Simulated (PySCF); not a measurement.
From computed data to an observable: chemical shift, span and skew from a shielding tensor

C3H9FOSi, SMILES COC[Si@H](C)F. Atoms are numbered in the order given.

```xyz
15

C      2.6987    -0.7636    -0.5210
O      1.3239    -0.4639    -0.5325
C      0.8166    -0.0957     0.7377
Si    -1.0157     0.3191     0.5264
C     -1.8461    -0.9577    -0.5479
F     -1.1381     1.7861    -0.1916
H      3.3033     0.1066    -0.1964
H      2.9863    -1.0361    -1.5462
H      2.9252    -1.6128     0.1549
H      1.3689     0.7725     1.1583
H      0.9366    -0.9228     1.4739
H     -1.6428     0.4511     1.8691
H     -2.8784    -0.6727    -0.8048
H     -1.2667    -1.0823    -1.4761
H     -1.8751    -1.9323    -0.0324
```

Geometry optimised at TPSSh-D3(BJ)/def2-SVP. The structure was generated by enumeration; whether it is a known compound was not checked. Other conformers were not sampled.

GIAO shieldings from PBE/pcSseg-1 (PySCF), non-relativistic, no solvent. The symmetric part of the tensor of C1 has the principal values 79.7, 80.8, 178.5 ppm. The same nucleus in TMS has σ = 182.0 ppm at this level (PySCF, at its B3LYP-D3(BJ)/def2-TZVP geometry).

Work out the isotropic shielding, the ¹³C shift against TMS, the span and the skew.


σ(iso) = (σ11 + σ22 + σ33)/3 = 113.0 ppm. δ = σ(ref) − σ(iso) = 182.0 − (113.0) = 69.0 ppm.
Span Ω = σ33 − σ11 = 98.8 ppm. Skew κ = 3(σ(iso) − σ22)/Ω = 0.98, an axial tensor. Tumbling in solution averages the tensor to δ; in a static solid the shielding alone would spread this spin-1/2 line over Ω.
